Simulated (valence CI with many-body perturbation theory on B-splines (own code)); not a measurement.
**E1 transitions of Ra5+**

Level of theory: relativistic CI+MBPT: five valence electrons over a frozen Dirac-Fock core [Xe] 4f14 5d10, radial functions for each j: 9 s, 9 p, 8 d, 6 f, 3 g, 1 h, with the one-electron correlation potential Σ1, the two-electron term Σ2, the three-electron term Σ3, Breit, model QED; selected CI, second order for the rest, scaled by the run's own slope (own B-spline code, finite nucleus).

With an open or low-lying f shell, different configurations can be misplaced against each other by up to about 5,000 cm⁻¹. No measured levels were compared; by estimate levels hold to about 250 cm⁻¹ or 0.2 % of their energy and the worst to 1 %, as in measured heavy ions of charge 2 to 7; those with d or f electrons hold less well. Core correlation moves these levels by up to 11000 cm⁻¹, and in measured spectra 5 to 20 % of such shifts remained as error; rates that hang on mixing are uncertain with them. Among the levels kept, up to 520 cm⁻¹ of a level comes from second order outside the variational space, and about a tenth of that is noise between levels of different J, which matters for small intervals.

Lines 1 to 50 of 204 in falling wavelength, among levels below 252210 cm⁻¹, chosen from the strongest by gf and those to the six lowest levels. Wavelengths and rates use the calculated energies, so an error of 400 cm⁻¹ moves a line at 14630 Å by 5.9 % and its rate by three times that or more. Electric multipoles are in the length gauge, E1 and E2 with the static RPA response of the core. Weak lines are less certain than strong ones. Lines between different terms over intervals too small for the method are left out, as are lines whose strength nearly cancels. Where a level lies close to another of its J and parity, the split of strength between their lines is uncertain. The highest levels of a list are the least certain.

Levels are named by their leading jj configuration (3d3/2^4 stands for four electrons in 3d with j = 3/2), which in mixed levels can hold well under half, so a name can repeat and another be missing. Letters in brackets count levels of one name in rising energy.

```
λ vac (Å)                               Upper                               Lower   A (s⁻¹)  log gf  Branch %
    14630      (6s^2 6p1/2 6p3/2 6d3/2) J=7/2  (5f7/2 6s^2 6p1/2 6p3/2) J=7/2 [b]  1.62e+04   -2.38       0.0
    14430          (6s 6p1/2^2 6p3/2^2) J=5/2          (5f7/2 6s^2 6p1/2^2) J=7/2  2.28e+05   -1.37       0.0
    13100  (5f5/2 6s^2 6p1/2 6p3/2) J=5/2 [a]          (6s 6p1/2^2 6p3/2^2) J=3/2  6.65e+04   -1.99      18.1
    11310  (6s^2 6p1/2 6p3/2 6d5/2) J=7/2 [a]  (5f7/2 6s^2 6p1/2 6p3/2) J=7/2 [b]  7.06e+04   -1.96       1.1
    10950  (6s^2 6p1/2 6p3/2 6d5/2) J=3/2 [a]  (5f7/2 6s^2 6p1/2 6p3/2) J=5/2 [a]  7.14e+05   -1.29       0.1
    10090          (6s^2 6p1/2^2 6d3/2) J=3/2          (5f5/2 6s^2 6p1/2^2) J=5/2  1.70e+06   -0.98       0.5
     9974  (6s^2 6p1/2 6p3/2 6d3/2) J=3/2 [a]  (5f5/2 6s^2 6p1/2 6p3/2) J=3/2 [a]  2.12e+05   -1.90       0.0
     9300  (6s^2 6p1/2 6p3/2 6d3/2) J=1/2 [a]  (5f5/2 6s^2 6p1/2 6p3/2) J=3/2 [a]  1.97e+06   -1.29       0.2
     9299  (6s^2 6p1/2 6p3/2 6d5/2) J=5/2 [a]  (5f7/2 6s^2 6p1/2 6p3/2) J=7/2 [b]  9.06e+05   -1.15       0.0
     8711  (6s^2 6p1/2 6p3/2 6d3/2) J=5/2 [b]  (5f5/2 6s^2 6p1/2 6p3/2) J=7/2 [b]  1.47e+05   -2.00       0.0
     8149  (6s^2 6p1/2 6p3/2 6d3/2) J=1/2 [b]      (5f7/2 6s^2 6p1/2 6p3/2) J=3/2  1.28e+06   -1.59       0.0
     8110  (6s^2 6p1/2 6p3/2 6d3/2) J=3/2 [b]  (5f7/2 6s^2 6p1/2 6p3/2) J=5/2 [b]  5.42e+05   -1.67       0.0
     7743          (6s 6p1/2^2 6p3/2^2) J=5/2          (5f5/2 6s^2 6p1/2^2) J=5/2  6.41e+04   -2.46       0.0
     7684      (6s^2 6p1/2 6p3/2 6d3/2) J=7/2  (5f7/2 6s^2 6p1/2 6p3/2) J=9/2 [b]  2.49e+05   -1.75       0.1
     7323  (6s^2 6p1/2 6p3/2 6d3/2) J=5/2 [a]  (5f5/2 6s^2 6p1/2 6p3/2) J=5/2 [a]  2.61e+05   -1.90       0.1
     7141            (6s 6p1/2 6p3/2^3) J=3/2  (5f7/2 6s^2 6p1/2 6p3/2) J=5/2 [b]  6.20e+05   -1.72       0.0
     7115  (6s^2 6p1/2 6p3/2 6d3/2) J=3/2 [a]  (5f5/2 6s^2 6p1/2 6p3/2) J=5/2 [a]  2.87e+06   -1.06       0.1
     6719      (6s^2 6p1/2 6p3/2 6d5/2) J=9/2  (5f7/2 6s^2 6p1/2 6p3/2) J=7/2 [b]  7.22e+04   -2.31       0.9
     6660  (6s^2 6p1/2 6p3/2 6d5/2) J=7/2 [a]  (5f7/2 6s^2 6p1/2 6p3/2) J=9/2 [b]  3.98e+06   -0.67      61.7
     6655  (6s^2 6p1/2 6p3/2 6d3/2) J=5/2 [a]  (5f5/2 6s^2 6p1/2 6p3/2) J=7/2 [a]  4.38e+06   -0.76       0.9
     6458      (6s^2 6p1/2 6p3/2 6d5/2) J=9/2     (5f7/2 6s^2 6p1/2 6p3/2) J=11/2  5.78e+06   -0.44      73.3
     6456      (6s^2 6p1/2 6p3/2 6d3/2) J=7/2  (5f7/2 6s^2 6p1/2 6p3/2) J=9/2 [a]  4.82e+06   -0.62       2.1
     6245  (6s^2 6p1/2 6p3/2 6d3/2) J=5/2 [b]  (5f5/2 6s^2 6p1/2 6p3/2) J=3/2 [b]  1.15e+05   -2.40       0.0
     6038  (6s^2 6p1/2 6p3/2 6d5/2) J=3/2 [a]  (5f5/2 6s^2 6p1/2 6p3/2) J=5/2 [a]  2.41e+05   -2.28       0.0
     6037  (6s^2 6p1/2 6p3/2 6d5/2) J=7/2 [a]  (5f7/2 6s^2 6p1/2 6p3/2) J=7/2 [a]  7.99e+05   -1.46      12.4
     5731  (6s^2 6p1/2 6p3/2 6d3/2) J=1/2 [b]      (5f5/2 6s^2 6p1/2 6p3/2) J=1/2  1.42e+06   -1.85       0.0
     5717  (6s^2 6p1/2 6p3/2 6d5/2) J=7/2 [a]  (5f7/2 6s^2 6p1/2 6p3/2) J=9/2 [a]  1.28e+06   -1.30      19.9
     5613  (6s^2 6p1/2 6p3/2 6d5/2) J=7/2 [b]  (5f7/2 6s^2 6p1/2 6p3/2) J=5/2 [b]  1.77e+05   -2.18       0.0
     5418  (6s^2 6p1/2 6p3/2 6d3/2) J=3/2 [b]      (5f5/2 6s^2 6p1/2 6p3/2) J=1/2  5.07e+05   -2.05       0.0
     5412  (6s^2 6p1/2 6p3/2 6d5/2) J=5/2 [a]  (5f7/2 6s^2 6p1/2 6p3/2) J=7/2 [a]  2.44e+06   -1.19       0.1
     5295  (6s^2 6p1/2 6p3/2 6d3/2) J=5/2 [b]  (5f7/2 6s^2 6p1/2 6p3/2) J=7/2 [b]  8.85e+05   -1.65       0.0
     5242  (6s^2 6p1/2 6p3/2 6d3/2) J=5/2 [b]  (5f5/2 6s^2 6p1/2 6p3/2) J=5/2 [b]  1.49e+06   -1.43       0.0
     5182  (6s^2 6p1/2 6p3/2 6d3/2) J=1/2 [c]      (5f7/2 6s^2 6p1/2 6p3/2) J=3/2  2.08e+06   -1.78       0.0
     5136  (6s^2 6p1/2 6p3/2 6d3/2) J=1/2 [b]  (5f5/2 6s^2 6p1/2 6p3/2) J=3/2 [b]  1.14e+06   -2.05       0.0
     5068  (5f5/2 6s^2 6p1/2 6p3/2) J=5/2 [b]          (6s 6p1/2^2 6p3/2^2) J=3/2  1.02e+06   -1.63      26.7
     5047  (6s^2 6p1/2 6p3/2 6d5/2) J=5/2 [b]      (5f7/2 6s^2 6p1/2 6p3/2) J=3/2  2.63e+05   -2.22       0.0
     4883  (6s^2 6p1/2 6p3/2 6d3/2) J=3/2 [b]  (5f5/2 6s^2 6p1/2 6p3/2) J=3/2 [b]  2.27e+06   -1.49       0.0
     4879      (6s^2 6p1/2 6p3/2 6d3/2) J=7/2  (5f5/2 6s^2 6p1/2 6p3/2) J=7/2 [a]  1.27e+06   -1.44       0.6
     4749      (6s^2 6p1/2 6p3/2 6d5/2) J=9/2  (5f7/2 6s^2 6p1/2 6p3/2) J=9/2 [b]  1.60e+06   -1.27      20.3
     4666  (6s^2 6p1/2 6p3/2 6d5/2) J=7/2 [b]  (5f5/2 6s^2 6p1/2 6p3/2) J=7/2 [b]  4.61e+05   -1.92       0.0
     4580  (5f7/2 6s^2 6p1/2 6p3/2) J=7/2 [a]          (6s^2 6p1/2^2 6d5/2) J=5/2  9.20e+05   -1.64      24.1
     4514            (6s 6p1/2 6p3/2^3) J=3/2  (5f5/2 6s^2 6p1/2 6p3/2) J=3/2 [b]  9.45e+05   -1.94       0.0
     4503  (6s^2 6p1/2 6p3/2 6d5/2) J=7/2 [b]  (5f7/2 6s^2 6p1/2 6p3/2) J=9/2 [c]  1.28e+07   -0.51       0.1
     4448  (6s^2 6p1/2 6p3/2 6d5/2) J=5/2 [b]  (5f5/2 6s^2 6p1/2 6p3/2) J=7/2 [b]  9.82e+06   -0.76       0.0
     4444          (6s^2 6p1/2^2 6d5/2) J=5/2          (5f7/2 6s^2 6p1/2^2) J=7/2  1.15e+07   -0.69       0.1
     4387  (5f5/2 6s^2 6p1/2 6p3/2) J=3/2 [b]          (6s 6p1/2^2 6p3/2^2) J=3/2  6.81e+05   -2.10      23.0
     4381  (6s^2 6p1/2 6p3/2 6d5/2) J=3/2 [b]  (5f7/2 6s^2 6p1/2 6p3/2) J=5/2 [b]  6.37e+06   -1.13       0.0
     4340  (6s^2 6p1/2 6p3/2 6d5/2) J=5/2 [a]  (5f5/2 6s^2 6p1/2 6p3/2) J=5/2 [a]  7.29e+05   -1.91       0.0
     4249      (6s^2 6p1/2 6p3/2 6d5/2) J=9/2  (5f7/2 6s^2 6p1/2 6p3/2) J=9/2 [a]  2.61e+05   -2.15       3.3
     4248  (6s^2 6p1/2 6p3/2 6d3/2) J=3/2 [b]  (5f5/2 6s^2 6p1/2 6p3/2) J=5/2 [b]  4.84e+06   -1.28       0.0
```

Cost: the calculation behind this took 14 min of wall time on one thread of Intel Xeon at 2.3 GHz. The host was shared, so the time is rough.
